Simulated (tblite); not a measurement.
Compound: C₃H₁₂OSi₂.
Geometry (GFN2-xTB, Å), atoms numbered from 1 in this order:
```xyz
18
C3H12OSi2 angstrom
C     -1.8118    0.9766    0.4567
C     -1.6075   -0.0345   -0.6667
Si    -0.4317   -1.4598   -0.2003
C      1.2750   -0.7884    0.3006
Si     2.1999    0.2300   -1.0147
O      1.3019    1.4523   -1.6032
H     -2.4794    1.7800    0.1462
H     -2.2479    0.4941    1.3291
H     -0.8651    1.4216    0.7587
H     -1.2236    0.4805   -1.5481
H     -2.5787   -0.4431   -0.9501
H     -1.0138   -2.1944    0.9367
H     -0.3080   -2.3675   -1.3472
H      1.9030   -1.6329    0.5804
H      1.1687   -0.1912    1.2084
H      3.4210    0.7734   -0.4040
H      2.4743   -0.5329   -2.2242
H      0.8152    2.0425   -1.0347
```

Calculated harmonic vibrations of the isolated species, GFN2-xTB (tblite), most abundant isotopes, no scaling. Errors from tens to a few hundred cm⁻¹ against measured bands are possible. Modes of hydrogen on silicon can be 10 to 20 % off. One conformer, not necessarily the lowest.

Harmonic wavenumbers (cm⁻¹): 43.8, 55.7, 108.6, 137.1, 152.1, 204.1, 234.7, 265.5, 297.1, 462.7, 488.1, 568.1, 602.8, 611.2, 657.2, 695.2, 714.0, 747.2, 765.1, 773.8, 791.7, 810.7, 824.4, 900.9, 978.8, 1020.3, 1025.1, 1077.3, 1145.5, 1245.6, 1295.7, 1417.5, 1468.6, 1491.2, 1515.3, 1516.5, 2174.7, 2199.4, 2222.8, 2319.8, 2958.3, 2974.7, 2989.6, 2997.3, 3002.9, 3014.0, 3028.9, 3669.8.

A = 2900, B = 1434, C = 1118 MHz; mass 120.043 u (most abundant isotopes); point group C1, symmetry number 1.

Q: Zero-point energy?

A: ½Σν̃ = 30331 cm⁻¹ = 86.72 kcal/mol.

Q: Entropy at 350 K, 1 bar (ideal gas, RRHO, classical rotation)?

A: Translation 41.09, rotation 29.10, vibration 36.77: S = 107.0 cal/(mol K).

Q: And Cp and H(350 K) − H(0)?

A: Cp = 44.92 cal/(mol K), of which vibrations give 36.98 (their classical limit is 48 R = 95.4); H(350 K) − H(0) = 9.43 kcal/mol without the zero-point energy, 6.65 from vibrations.

Q: Which modes carry the vibrational entropy at 350 K?

A: 43.8 cm⁻¹: 5.40; 55.7 cm⁻¹: 4.92; 108.6 cm⁻¹: 3.61; 137.1 cm⁻¹: 3.15; 152.1 cm⁻¹: 2.95; 204.1 cm⁻¹: 2.39 cal/(mol K); the other 42 give 14.34 together.

Q: How do the functions run with temperature in this model?

A: 
| T (K) | S (cal/(mol K)) | Cp (cal/(mol K)) | H − H(0) (kcal/mol) | G − H(0) (kcal/mol) | ln q(vib) |
| --- | --- | --- | --- | --- | --- |
| 100 | 69.8 | 19.6 | 1.36 | -5.62 | 1.99 |
| 200 | 86.4 | 29.6 | 3.81 | -13.47 | 4.81 |
| 300 | 100.4 | 40.1 | 7.30 | -22.82 | 7.58 |
| 500 | 125.1 | 56.6 | 17.09 | -45.44 | 12.98 |
| 800 | 155.3 | 71.9 | 36.58 | -87.67 | 20.52 |
| 1000 | 172.1 | 78.7 | 51.68 | -120.45 | 25.09 |

q(vib) and H(0) count from the zero-point level.

Q: Blend soft modes into free rotors: weight 1/[1 + (100 cm⁻¹/ν̃)⁴] for the oscillator and the rest for a rotor with moment μB/(μ + B), μ = h/(8π²ν), B = 10⁻⁴⁴ kg m². What vibrational entropy results?

A: 33.62 cal/(mol K) in place of 36.77, which changes −T·S at 350 K by +1.10 kcal/mol.

Hindered rotation and anharmonicity are outside this model. Other conformers, if any are populated, would add a mixing term that is left out. The structure is chiral; the term R ln 2 for an equal mix with its mirror image is left out.

Hardware: an Arm Neoverse N1 with one thread, shared host with 64 logical CPUs at a one-minute load of 58. Cost: 1.1 s of wall time. This covers the Hessian and the dipole derivatives.
